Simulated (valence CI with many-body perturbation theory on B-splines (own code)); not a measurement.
Results of a calculation; reference values are marked as such.
**Sensitivity of CI+MBPT for Bk92+**

Level of theory: valence CI with perturbative core correlation (CI+MBPT): three valence electrons over a frozen Dirac-Fock core [He], a basis of 6 s, 6 p, 5 d, 3 f, 1 g functions for each j, with the one-electron correlation potential Σ1 (screened to all orders), the two-electron term Σ2, the three-electron term Σ3, Breit, model QED; selected single and double excitations, second order for the rest, scaled by the run's own slope (own B-spline code, finite nucleus).

The last digits are not significant, and no measured levels were compared; by estimate large intervals hold to a few tenths of a per cent, small ones and those within an open d or f shell to about a per cent.

The reference run has the lowest level (2s^2 2p1/2) J=1/2 and an ionisation energy of 36143.5 eV. Its largest variational space holds 3127 state functions.

Levels are named by their leading jj configuration (3d3/2^4 stands for four electrons in 3d with j = 3/2), which in mixed levels can hold well under half, so a name can repeat and another be missing. Letters in brackets count levels of one name in rising energy.

Changed runs:
A. shift of the energy in Σ1 (hartree) 0 → -150.417
B. QED terms on → off
C. three-electron term on → off; hole-hole ladder in Σ2 on → off
D. start configuration 2s2 2p1 → 2s2 2p2 (bad on purpose)

Excitation energies of the reference run in Ry, and shifts in cm⁻¹:

```tsv
Level	Reference	A	B	C
(2s 2p1/2^2) J=1/2	32.87	+65	+393938	+45
(2s^2 2p3/2) J=3/2	390.95	-81	-8611	+424
(2s 2p1/2 2p3/2) J=3/2 [a]	414.18	-17	+379850	-59
(2s 2p1/2 2p3/2) J=5/2	417.29	-17	+379660	+171
(2s 2p1/2 2p3/2) J=3/2 [b]	425.76	-17	+380568	+631
(2s 2p1/2 2p3/2) J=1/2	425.88	-17	+380619	+577
(2p1/2^2 2p3/2) J=3/2	459.17	+46	+767938	+824
(2s 2p3/2^2) J=5/2	806.59	-99	+365760	+333
(2s 2p3/2^2) J=1/2	818.52	-99	+366562	+797
(2s 2p3/2^2) J=3/2	818.59	-99	+366856	+683
(2p1/2 2p3/2^2) J=3/2	844.43	-34	+762238	+680
(2p1/2 2p3/2^2) J=5/2	845.81	-34	+762149	+680
Ionisation energy (eV)	36143.5	-0.017	+8.7	+0.12
```

Run D: It gave no result: the electrons of core and valence do not add up to the charge. The program said: "core and valence hold 6 electrons, the ion has 5".

Run times: 4 of the runs behind this needed 3.4 to 3.7 s of wall time each, on one thread of Intel Xeon 6975P-C (Granite Rapids). The hosts were shared with other jobs.
